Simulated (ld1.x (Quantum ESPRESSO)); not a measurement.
Building the TM potential for Cr (Z = 24) (PBE, scalar-relativistic).

The input file (ld1.x (Quantum ESPRESSO) 7.5):

```
&input
   title='Cr', zed=24., rel=1, dft='PBE', iswitch=3,
   config='[Ar] 3d4 4s2 4p0 4f-2',
   nld=4, rlderiv=1.10, eminld=-6.0, emaxld=5.0, deld=0.02
 /
 &inputp
   pseudotype=2, tm=.true., lloc=1,
   nlcc=.false.,
   file_pseudopw='Cr.UPF', file_wfcaegen='ae.wfc', file_wfcncgen='nc.wfc', file_beta='beta', file_chi='chi'
 /
4
4S  1  0   2.00   0.00  1.00  1.00  0.0
3D  3  2   4.00   0.00  0.95  0.95  0.0
4F  4  3  -2.00   0.25  1.00  1.00  0.0
3P  2  1   6.00   0.00  0.95  0.95  0.0
 &test
   configts(1)='3p6 3d4 4s2 4p0'
 /
```

Command:

```bash
ld1.x < Cr.in > Cr.out
```

Output (shortened: banner, matrices, multipoles, cross overlaps and the repeated all-electron block are left out):

```
[... start of the log left out ...]
     s(3S/3S) =  1.000000  <r> =   0.8971  <r2> =    0.9288  r(max) =   0.7764
     s(3P/3P) =  1.000000  <r> =   0.9567  <r2> =    1.0796  r(max) =   0.7961
     s(3D/3D) =  1.000000  <r> =   1.3232  <r2> =    2.3754  r(max) =   0.8162
     s(4S/4S) =  1.000000  <r> =   3.2130  <r2> =   11.9797  r(max) =   2.6431
     s(4P/4P) =  1.000000  <r> =   4.6176  <r2> =   25.4688  r(max) =   3.5235

     ------------------------ End of All-electron run ------------------------

     --------------------- Generating NC pseudopotential ---------------------

      Generating local pot.: lloc=1, matching radius rcloc =   0.9500

      Wfc   4S  rcut= 0.997  Using Troullier-Martins method

      Wfc   3D  rcut= 0.948  Using Troullier-Martins method

      Wfc   4F  rcut= 0.997  Using Troullier-Martins method

       Warning: n=1, l=0 expected 0 nodes, found 1
       Setting wfc to zero for this iteration
       (This warning will only be printed once per wavefunction)

     ------------------- End of pseudopotential generation -------------------

     Computing logarithmic derivative in   1.09496

       Warning: n=3, l=2 expected 0 nodes, found 1
       Setting wfc to zero for this iteration
       (This warning will only be printed once per wavefunction)

 %%%%%%%%%%%%%%%%%%%%%%%%%%%%%%%%%%%%%%%%%%%%%%%%%%%%%%%%%%%%%%%%%%%%%%%%%%%%%%
     Error in routine run_pseudo (1):
     Errors in PS-KS equation
 %%%%%%%%%%%%%%%%%%%%%%%%%%%%%%%%%%%%%%%%%%%%%%%%%%%%%%%%%%%%%%%%%%%%%%%%%%%%%%

     stopping ...
```

The run stopped because the pseudo-atom solver did not find the valence states with the expected number of nodes, which is the usual sign of a ghost state.

The run took about 0.47 s on one core of a shared server CPU.
